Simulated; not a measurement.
Values are calculated unless marked as measured or tabulated.
All-electron atom: Rn+ in [Hg] 6p5 (the NIST ground configuration). Code: a radial shooting solver on a logarithmic mesh with Libxc functionals. Model: scalar-relativistic Kohn-Sham, HCTH/407, spin-polarised, spherical densities, finite nucleus; open shells are filled with parallel spins first (spin-orbit coupling, left out, can overturn this in heavy ions); Fermi nuclear charge, rms radius 5.6915 fm.

Local quantities along the radius. ELF = 1/(1 + alpha^2) is the electron localisation function; alpha = (tau - tau_W)/tau_unif compares the Pauli kinetic energy density with that of the uniform gas (summed over spins). tau is taken from the large components.

r (bohr),ELF,alpha
0.0006806,1.000,0.01978
0.0007923,1.000,0.02051
0.000915,1.000,0.02136
0.001065,1.000,0.02246
0.00124,0.999,0.02383
0.001444,0.999,0.02552
0.001681,0.999,0.02764
0.001941,0.999,0.03014
0.00226,0.999,0.03349
0.002631,0.999,0.03780
0.003062,0.998,0.04344
0.003565,0.997,0.05095
0.00415,0.996,0.06114
0.004793,0.994,0.07441
0.00558,0.991,0.09416
0.006496,0.985,0.1230
0.007562,0.973,0.1661
0.008804,0.949,0.2321
0.01017,0.903,0.3282
0.01184,0.811,0.4833
0.01378,0.664,0.7120
0.01604,0.496,1.008
0.01867,0.374,1.292
0.02157,0.334,1.411
0.02511,0.375,1.292
0.02923,0.487,1.026
0.03403,0.623,0.7787
0.03961,0.716,0.6295
0.04575,0.742,0.5893
0.05326,0.695,0.6628
0.062,0.562,0.8822
0.07218,0.407,1.208
0.08403,0.351,1.361
0.09783,0.438,1.133
0.113,0.593,0.8293
0.1315,0.699,0.6555
0.1531,0.686,0.6771
0.1782,0.522,0.9576
0.2075,0.323,1.449
0.2397,0.321,1.454
0.279,0.518,0.9653
0.3248,0.686,0.6758
0.3781,0.712,0.6353
0.4402,0.609,0.8021
0.5084,0.420,1.176
0.5918,0.313,1.480
0.689,0.425,1.162
0.8021,0.615,0.7913
0.9337,0.663,0.7135
1.078,0.578,0.8539
1.255,0.431,1.149
1.461,0.358,1.340
1.701,0.428,1.155
1.981,0.591,0.8325
2.306,0.703,0.6507
2.663,0.712,0.6364
3.1,0.621,0.7818
3.609,0.434,1.143
4.201,0.220,1.883
4.891,0.072,3.586
5.649,0.015,7.986
6.576,0.002,23.17
7.656,0.000,84.92

On this mesh the ELF has minima near r = 0.022, 0.084, 0.24, 0.59, 1.5 bohr, which separate the shells, and maxima near 0.046 (0.74), 0.13 (0.70), 0.38 (0.71), 0.93 (0.66), 2.7 (0.71).

Self-consistent cycle (total energy in hartree, residual of the potential): 1: -23551.49222, 1e+01; 2: -23558.90585, 6e+00; 3: -23559.97955, 9e-01; 4: -23559.76277, 2e-01; 5: -23559.77069, 3e-02; 6: -23559.77764, 5e-03; 7: -23559.77772, 1e-03; 8: -23559.77772, 2e-04; 9: -23559.77772, 3e-05; 10: -23559.77772, 1e-05; 11: -23559.77772, 2e-06; 12: -23559.77772, 3e-07; 13: -23559.77772, 2e-07; 14: -23559.77772, 1e-07; 15: -23559.77772, 2e-08; 16: -23559.77772, 8e-09.

Cost: the run behind this took 0.57 s (wall time) on one thread of Intel Xeon Platinum 8259CL. The host was shared with other jobs.
